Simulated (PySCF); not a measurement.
PySCF job for B(Cl)(OH)(NH2) (BClH3NO), SMILES NB(O)Cl, CAM-B3LYP/def2-TZVPD. Geometry: B3LYP-D3(BJ)/def2-SVP. The values are those of a single conformer.

```python
import numpy as np
from pyscf import gto, scf, dft, lo
from pyscf.data import radii
from pyscf.prop.polarizability import rks as pol

mol = gto.M(
    atom='''
    B    -0.05098587    0.45900300    0.00000000
    Cl    0.09506655   -1.33860840    0.00000000
    O    -1.28177098    1.04012818    0.00000000
    H    -2.00140956    0.39918287    0.00000000
    N     1.11146000    1.23615195    0.00000000
    H     1.07345194    2.24800133    0.00000000
    H     2.04070356    0.84005442    0.00000000
    ''',
    basis='def2-TZVPD',
    charge=0,
    spin=0,
    symmetry=True,
    max_memory=1600,
    verbose=4,
)
mf = dft.RKS(mol, xc='cam-b3lyp').density_fit(auxbasis='def2-universal-jkfit')
mf.grids.level = 3
mf.conv_tol = 1e-10
mf.max_cycle = 100
mf.kernel()
mf.analyze()

# [left out here: the lines that compute and print the populations, bond orders and multipoles]
```

Output:

```
[...]
MO #113 (A" #34), energy= 2.01427633325591 occ= 0
MO #114 (A" #35), energy= 2.0257127299915 occ= 0
MO #115 (A' #80), energy= 2.0338840630663 occ= 0
MO #116 (A' #81), energy= 2.04962446797053 occ= 0
MO #117 (A" #36), energy= 2.06452510340108 occ= 0
MO #118 (A' #82), energy= 2.07714792122277 occ= 0
MO #119 (A" #37), energy= 2.10797452428661 occ= 0
MO #120 (A' #83), energy= 2.12902356865086 occ= 0
MO #121 (A" #38), energy= 2.14617268728583 occ= 0
MO #122 (A' #84), energy= 2.14774942291631 occ= 0
MO #123 (A" #39), energy= 2.17270194008183 occ= 0
MO #124 (A' #85), energy= 2.2328097323738 occ= 0
MO #125 (A' #86), energy= 2.24816375579538 occ= 0
MO #126 (A" #40), energy= 2.26108121722232 occ= 0
MO #127 (A' #87), energy= 2.29214899251133 occ= 0
MO #128 (A' #88), energy= 2.3165056160097 occ= 0
MO #129 (A' #89), energy= 2.39604272455959 occ= 0
MO #130 (A" #41), energy= 2.40478261986302 occ= 0
MO #131 (A" #42), energy= 2.45944219674232 occ= 0
MO #132 (A" #43), energy= 2.46755531963687 occ= 0
MO #133 (A' #90), energy= 2.47850659910341 occ= 0
MO #134 (A' #91), energy= 2.51629315930693 occ= 0
MO #135 (A" #44), energy= 2.56391088580994 occ= 0
MO #136 (A' #92), energy= 2.60064956350335 occ= 0
MO #137 (A' #93), energy= 2.61271269845436 occ= 0
MO #138 (A" #45), energy= 2.65800985841241 occ= 0
MO #139 (A' #94), energy= 2.69266102275833 occ= 0
MO #140 (A' #95), energy= 2.7234927519446 occ= 0
MO #141 (A' #96), energy= 2.77839441243236 occ= 0
MO #142 (A' #97), energy= 2.84778205976779 occ= 0
MO #143 (A' #98), energy= 2.91041868794423 occ= 0
MO #144 (A" #46), energy= 2.95300793380208 occ= 0
MO #145 (A' #99), energy= 2.98617219438238 occ= 0
MO #146 (A' #100), energy= 3.06303653474428 occ= 0
MO #147 (A' #101), energy= 3.09050489959857 occ= 0
MO #148 (A" #47), energy= 3.12787964671272 occ= 0
MO #149 (A' #102), energy= 3.33499209365248 occ= 0
MO #150 (A' #103), energy= 3.37382624242225 occ= 0
MO #151 (A' #104), energy= 3.58642087452006 occ= 0
MO #152 (A' #105), energy= 3.60117845059863 occ= 0
MO #153 (A' #106), energy= 3.64924111067185 occ= 0
MO #154 (A' #107), energy= 3.68394415768856 occ= 0
MO #155 (A' #108), energy= 3.91547756870326 occ= 0
MO #156 (A' #109), energy= 4.15651900541824 occ= 0
MO #157 (A" #48), energy= 4.3399063218078 occ= 0
MO #158 (A" #49), energy= 4.50864839065147 occ= 0
MO #159 (A" #50), energy= 4.60284709981027 occ= 0
MO #160 (A' #110), energy= 4.74880432606589 occ= 0
MO #161 (A" #51), energy= 4.83481677422815 occ= 0
MO #162 (A" #52), energy= 5.0041215624479 occ= 0
MO #163 (A' #111), energy= 5.035663439031 occ= 0
MO #164 (A' #112), energy= 5.05825381614294 occ= 0
MO #165 (A' #113), energy= 5.2185393707518 occ= 0
MO #166 (A' #114), energy= 5.25145808191607 occ= 0
MO #167 (A" #53), energy= 5.36045266106363 occ= 0
MO #168 (A' #115), energy= 5.40182535974495 occ= 0
MO #169 (A' #116), energy= 5.53395531688078 occ= 0
MO #170 (A" #54), energy= 5.56691648065846 occ= 0
MO #171 (A" #55), energy= 5.68026922015007 occ= 0
MO #172 (A' #117), energy= 5.76349104316821 occ= 0
MO #173 (A' #118), energy= 5.90470563353552 occ= 0
MO #174 (A' #119), energy= 6.14094931452317 occ= 0
MO #175 (A' #120), energy= 6.43310422231688 occ= 0
MO #176 (A" #56), energy= 6.57113493632415 occ= 0
MO #177 (A" #57), energy= 6.79216722516797 occ= 0
MO #178 (A' #121), energy= 6.79288706099063 occ= 0
MO #179 (A' #122), energy= 7.08707284947909 occ= 0
MO #180 (A' #123), energy= 7.30446230569277 occ= 0
MO #181 (A" #58), energy= 10.9216018480762 occ= 0
MO #182 (A' #124), energy= 11.0349643636384 occ= 0
MO #183 (A' #125), energy= 11.4574187294782 occ= 0
MO #184 (A' #126), energy= 15.4615279627067 occ= 0
MO #185 (A' #127), energy= 25.680088136521 occ= 0
MO #186 (A' #128), energy= 32.2208271572755 occ= 0
MO #187 (A' #129), energy= 43.9836137037545 occ= 0
 ** Mulliken pop on meta-lowdin orthogonal AOs  **
 ** Mulliken pop  **
pop of  0 B 1s            1.99963
pop of  0 B 2s            0.67235
pop of  0 B 3s            0.00553
pop of  0 B 4s            0.00051
pop of  0 B 5s            0.00107
pop of  0 B 6s            0.00011
pop of  0 B 2px           0.68447
pop of  0 B 2py           0.67909
pop of  0 B 2pz           0.56010
pop of  0 B 3px           0.00857
pop of  0 B 3py           0.01068
pop of  0 B 3pz           0.00216
pop of  0 B 4px           0.00325
pop of  0 B 4py           0.00116
pop of  0 B 4pz           0.00025
pop of  0 B 3dxy          0.00302
pop of  0 B 3dyz          0.00375
pop of  0 B 3dz^2         0.00187
pop of  0 B 3dxz          0.00825
pop of  0 B 3dx2-y2       0.00247
pop of  0 B 4dxy          0.00063
pop of  0 B 4dyz          0.00011
pop of  0 B 4dz^2         0.00005
pop of  0 B 4dxz          0.00024
pop of  0 B 4dx2-y2       0.00107
pop of  0 B 5dxy          0.00045
pop of  0 B 5dyz          0.00050
pop of  0 B 5dz^2         0.00041
pop of  0 B 5dxz          0.00143
pop of  0 B 5dx2-y2       0.00119
pop of  0 B 4f-3          0.00084
pop of  0 B 4f-2          0.00010
pop of  0 B 4f-1          0.00071
pop of  0 B 4f+0          0.00074
pop of  0 B 4f+1          0.00093
pop of  0 B 4f+2          0.00010
pop of  0 B 4f+3          0.00036
pop of  1 Cl 1s           1.99999
pop of  1 Cl 2s           1.99968
pop of  1 Cl 3s           1.82165
pop of  1 Cl 4s           0.00329
pop of  1 Cl 5s           0.00033
pop of  1 Cl 6s           0.00013
pop of  1 Cl 2px          1.99992
pop of  1 Cl 2py          1.99989
pop of  1 Cl 2pz          1.99992
pop of  1 Cl 3px          1.94436
pop of  1 Cl 3py          1.48483
pop of  1 Cl 3pz          1.90153
pop of  1 Cl 4px          0.00250
pop of  1 Cl 4py          0.00247
pop of  1 Cl 4pz          0.00111
pop of  1 Cl 5px          0.00024
pop of  1 Cl 5py          0.00040
pop of  1 Cl 5pz          0.00012
pop of  1 Cl 6px          0.00026
pop of  1 Cl 6py          0.00029
pop of  1 Cl 6pz          0.00029
pop of  1 Cl 7px          0.00006
pop of  1 Cl 7py          0.00024
pop of  1 Cl 7pz          0.00004
pop of  1 Cl 3dxy         0.00163
pop of  1 Cl 3dyz         0.00221
pop of  1 Cl 3dz^2        0.00271
pop of  1 Cl 3dxz         0.00028
pop of  1 Cl 3dx2-y2      0.00804
pop of  1 Cl 4dxy         0.00058
pop of  1 Cl 4dyz         0.00014
pop of  1 Cl 4dz^2        0.00014
pop of  1 Cl 4dxz         0.00025
pop of  1 Cl 4dx2-y2      0.00018
pop of  1 Cl 5dxy         0.00026
pop of  1 Cl 5dyz         0.00019
pop of  1 Cl 5dz^2        0.00014
pop of  1 Cl 5dxz         0.00025
pop of  1 Cl 5dx2-y2      0.00013
pop of  1 Cl 4f-3         0.00041
pop of  1 Cl 4f-2         0.00004
pop of  1 Cl 4f-1         0.00023
pop of  1 Cl 4f+0         0.00008
pop of  1 Cl 4f+1         0.00001
pop of  1 Cl 4f+2         0.00013
pop of  1 Cl 4f+3         0.00015
pop of  2 O 1s            1.99994
pop of  2 O 2s            1.55682
pop of  2 O 3s            0.00301
pop of  2 O 4s            0.00101
pop of  2 O 5s            0.00046
pop of  2 O 6s            0.00029
pop of  2 O 2px           1.42518
pop of  2 O 2py           1.71499
pop of  2 O 2pz           1.79497
pop of  2 O 3px           0.00353
pop of  2 O 3py           0.00394
pop of  2 O 3pz           0.00222
pop of  2 O 4px           0.00037
pop of  2 O 4py           0.00077
pop of  2 O 4pz           0.00080
pop of  2 O 5px           0.00050
pop of  2 O 5py           0.00049
pop of  2 O 5pz           0.00081
pop of  2 O 3dxy          0.00399
pop of  2 O 3dyz          0.00256
pop of  2 O 3dz^2         0.00326
pop of  2 O 3dxz          0.00008
pop of  2 O 3dx2-y2       0.00176
pop of  2 O 4dxy          0.00033
pop of  2 O 4dyz          0.00052
pop of  2 O 4dz^2         0.00069
pop of  2 O 4dxz          0.00018
pop of  2 O 4dx2-y2       0.00049
pop of  2 O 5dxy          0.00040
pop of  2 O 5dyz          0.00019
pop of  2 O 5dz^2         0.00024
pop of  2 O 5dxz          0.00069
pop of  2 O 5dx2-y2       0.00025
pop of  2 O 4f-3          0.00051
pop of  2 O 4f-2          0.00000
pop of  2 O 4f-1          0.00021
pop of  2 O 4f+0          0.00015
pop of  2 O 4f+1          0.00025
pop of  2 O 4f+2          0.00004
pop of  2 O 4f+3          0.00013
pop of  3 H 1s            0.62025
pop of  3 H 2s            0.00672
pop of  3 H 3s            0.00566
pop of  3 H 2px           0.00137
pop of  3 H 2py           0.00175
pop of  3 H 2pz           0.00229
pop of  3 H 3px           0.00064
pop of  3 H 3py           0.00098
pop of  3 H 3pz           0.00040
pop of  4 N 1s            1.99991
pop of  4 N 2s            1.22443
pop of  4 N 3s            0.00182
pop of  4 N 4s            0.00103
pop of  4 N 5s            0.00033
pop of  4 N 6s            0.00020
pop of  4 N 2px           1.28872
pop of  4 N 2py           1.26034
pop of  4 N 2pz           1.68809
pop of  4 N 3px           0.00165
pop of  4 N 3py           0.00224
pop of  4 N 3pz           0.00968
pop of  4 N 4px           0.00062
pop of  4 N 4py           0.00048
pop of  4 N 4pz           0.00011
pop of  4 N 3dxy          0.00106
pop of  4 N 3dyz          0.00009
pop of  4 N 3dz^2         0.00267
pop of  4 N 3dxz          0.00004
pop of  4 N 3dx2-y2       0.00103
pop of  4 N 4dxy          0.00024
pop of  4 N 4dyz          0.00023
pop of  4 N 4dz^2         0.00032
pop of  4 N 4dxz          0.00049
pop of  4 N 4dx2-y2       0.00107
pop of  4 N 5dxy          0.00016
pop of  4 N 5dyz          0.00040
pop of  4 N 5dz^2         0.00032
pop of  4 N 5dxz          0.00108
pop of  4 N 5dx2-y2       0.00083
pop of  4 N 4f-3          0.00109
pop of  4 N 4f-2          0.00002
pop of  4 N 4f-1          0.00044
pop of  4 N 4f+0          0.00043
pop of  4 N 4f+1          0.00046
pop of  4 N 4f+2          0.00001
pop of  4 N 4f+3          0.00009
pop of  5 H 1s            0.73640
pop of  5 H 2s            0.00447
pop of  5 H 3s            0.00376
pop of  5 H 2px           0.00034
pop of  5 H 2py           0.00091
pop of  5 H 2pz           0.00327
pop of  5 H 3px           0.00102
pop of  5 H 3py           0.00024
pop of  5 H 3pz           0.00119
pop of  6 H 1s            0.73396
pop of  6 H 2s            0.00441
pop of  6 H 3s            0.00380
pop of  6 H 2px           0.00083
pop of  6 H 2py           0.00043
pop of  6 H 2pz           0.00339
pop of  6 H 3px           0.00020
pop of  6 H 3py           0.00094
pop of  6 H 3pz           0.00127
 [note: PySCF takes these on meta-Lowdin orbitals]
 ** Mulliken atomic charges  **
charge of    0B =      0.34184
charge of    1Cl =     -0.18173
charge of    2O =     -0.52701
charge of    3H =      0.35993
charge of    4N =     -0.49221
charge of    5H =      0.24840
charge of    6H =      0.25077
Dipole moment(X, Y, Z, Debye):  0.49700,  1.06147,  0.00000
Mulliken charges [ 0.324  -0.2916 -0.4886  0.3069 -0.258   0.2062  0.2012] spin [0. 0. 0. 0. 0. 0. 0.]
lowdin charges [-1.111   0.6205  0.0903  0.0882  0.1432  0.0909  0.0778] spin [0. 0. 0. 0. 0. 0. 0.]
meta_lowdin charges [ 0.3418 -0.1817 -0.527   0.3599 -0.4922  0.2484  0.2508] spin [0. 0. 0. 0. 0. 0. 0.]
IAO charges [ 0.407  -0.177  -0.5704  0.3812 -0.6152  0.2857  0.2885] spin [0. 0. 0. 0. 0. 0. 0.]
bond order B1-Cl2: Mayer 0.958, Wiberg (Lowdin) 2.030
bond order B1-O3: Mayer 1.213, Wiberg (Lowdin) 1.985
bond order Cl2-O3: Mayer 0.048, Wiberg (Lowdin) 0.325
bond order B1-H4: Mayer 0.028, Wiberg (Lowdin) 0.220
bond order O3-H4: Mayer 0.885, Wiberg (Lowdin) 1.095
bond order B1-N5: Mayer 1.367, Wiberg (Lowdin) 1.719
bond order Cl2-N5: Mayer 0.035, Wiberg (Lowdin) 0.294
bond order O3-N5: Mayer 0.020, Wiberg (Lowdin) 0.346
bond order B1-H6: Mayer 0.008, Wiberg (Lowdin) 0.202
bond order N5-H6: Mayer 0.990, Wiberg (Lowdin) 0.981
bond order B1-H7: Mayer 0.024, Wiberg (Lowdin) 0.208
bond order N5-H7: Mayer 0.970, Wiberg (Lowdin) 0.985
bond order H6-H7: Mayer -0.006, Wiberg (Lowdin) 0.110
dipole / D [0.497  1.0615 0.    ] traceless quadrupole (Buckingham) / D A [[ 6.7016  5.5262  0.    ]
 [ 5.5262 -2.4197  0.    ]
 [ 0.      0.     -4.2819]]
ESP charges [ 0.5553 -0.2315 -0.5565  0.378  -0.9695  0.4283  0.3959]
Isotropic polarizability 42.1181123364
Polarizability anisotropy 13.5504332613
 [note: both in bohr^3; PySCF takes the anisotropy from the diagonal elements alone, leaving out the xy element of 1.81, so the rotationally invariant anisotropy is somewhat larger]
```

Self-consistency was reached.
